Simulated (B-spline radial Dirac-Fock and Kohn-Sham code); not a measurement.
## K emission of Pa⁺

System: protactinium as Pa⁺, [Rn] 5f2 7s2.

Input of the calculation (task.json; shells as n, l, electrons):

```json
{"items": [{
  "Z": 91,
  "q": 1,
  "cfg": [[1, 0, 2], [2, 0, 2], [2, 1, 6], [3, 0, 2], [3, 1, 6], [3, 2, 10], [4, 0, 2], [4, 1, 6], [4, 2, 10], [4, 3, 14], [5, 0, 2], [5, 1, 6], [5, 2, 10], [5, 3, 2], [6, 0, 2], [6, 1, 6], [7, 0, 2]],
  "A": 231,
  "rrms": 5.6995,
  "do": ["binding", "quiet", "decay"],
  "holes": ["K", "L1", "L2", "L3", "M1", "M2", "M3", "M4", "M5", "N1", "N2", "N3", "N4", "N5", "N6", "N7"]
}]}
```

Run with: `python xray_run.py task.json out`

Level of theory: independent-particle rates on relativistic LDA orbitals of the hole state (multipoles up to L = 3, Coulomb Auger matrix elements, transition energies from Dirac-Fock); a radial B-spline solver.

```
line  multipole  energy (eV)  width (meV)  share (%)
K-L1         M1      91479.3         91.9      0.106
K-L2         E1      92280.4        25900       29.8
K-L3         E1      95863.0        41800       48.1
K-M1         M1     107221.3         29.4     0.0338
K-M2         E1     107582.5         4730       5.44
K-M3         E1     108412.9         9330       10.7
K-M4         E2     108983.1          164      0.189
K-M5         E2     109150.3          189      0.217
K-N2         E1     111364.3         1180       1.35
K-N3         E1     111581.4         2400       2.76
K-N4         E2     111841.9         47.8     0.0550
K-N5         E2     111881.9         55.1     0.0634
K-O2         E1     112345.5          279      0.321
K-O3         E1     112395.3          566      0.651
K-P2         E1     112566.4         50.7     0.0584
K-P3         E1     112575.0         97.6      0.112
```

The listed lines hold 100.0 % of the radiative rate. The radiative width is 86.9 eV in the length form and 88.9 eV in the velocity form; the two differ because the transition energies are not eigenvalue differences of the potential that gave the orbitals. Kα2/Kα1 is 0.620 and Kβ/Kα is 0.283.
